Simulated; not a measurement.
Two structures, one formula

Two relaxed structures of CH₄BNS, singlet (PBE0-D4/def2-TZVP; forces vanish, vibrations not checked).

A:

C1  (-0.254, 1.627, -1.398)
N2  (-0.292, -1.550, 1.622)
B3  (0.796, -1.714, 1.063)
S4  (0.243, 1.424, 0.109)
H5  (-1.233, 2.044, -1.634)
H6  (0.360, 1.348, -2.255)
H7  (1.828, -1.896, 0.540)
H8  (-1.163, -1.388, 2.067)
(Å)

B:

C1  (-0.182, 1.161, -1.017)
N2  (0.238, 0.297, -0.234)
B3  (0.707, -0.648, 0.623)
S4  (-0.355, -1.811, 1.527)
H5  (-0.442, 2.169, -0.675)
H6  (-0.311, 0.955, -2.085)
H7  (1.883, -0.740, 0.809)
H8  (-1.537, -1.384, 1.052)
(Å)

Program: an electronic-structure code. Basis: def2-TZVPP. Cores are frozen in the correlated methods. B3LYP uses VWN-RPA correlation.

Problem. Which structure is lower at CCSD(T), and by how much? (An estimate is asked for; the value comes from the calculation.)

Solution. Computed: B, by 38.81 kcal/mol (electronic energy, against the other). By their contacts, A is a complex of BNH₂ ([BH][NH]) + CH₂S ([CH2][S]) and B is CH₄BNS ([CH2][N][BH][SH]).

All methods give the same order:

```json
{"method": "PBE-D4", "E(B) − E(A) (kcal/mol)": "-44.94"}
{"method": "r2SCAN-D4", "E(B) − E(A) (kcal/mol)": "-45.74"}
{"method": "PBE0-D4", "E(B) − E(A) (kcal/mol)": "-46.79"}
{"method": "B3LYP-D4", "E(B) − E(A) (kcal/mol)": "-41.65"}
{"method": "wB97M-V", "E(B) − E(A) (kcal/mol)": "-40.95"}
{"method": "HF", "E(B) − E(A) (kcal/mol)": "-42.19"}
{"method": "MP2", "E(B) − E(A) (kcal/mol)": "-38.23"}
{"method": "CCSD", "E(B) − E(A) (kcal/mol)": "-39.78"}
{"method": "CCSD(T)", "E(B) − E(A) (kcal/mol)": "-38.81"}
```

T1 diagnostic: at most 0.016. The restricted Hartree–Fock reference is unstable towards an unrestricted one at one or more of these structures.

Labels in which every atom is bracketed show which atoms are joined, not bond orders.

For scale, one of the runs: CCSD(T)/def2-TZVPP, 191 basis functions, launched by `dft run in.yaml --threads 2 --pin off --events-out ev --progress --plain --max-ram 4352MiB`. The run took 50 s on 2 CPU threads of an Arm Neoverse V2 (shared host), with 2.1 GiB of host memory at its peak.
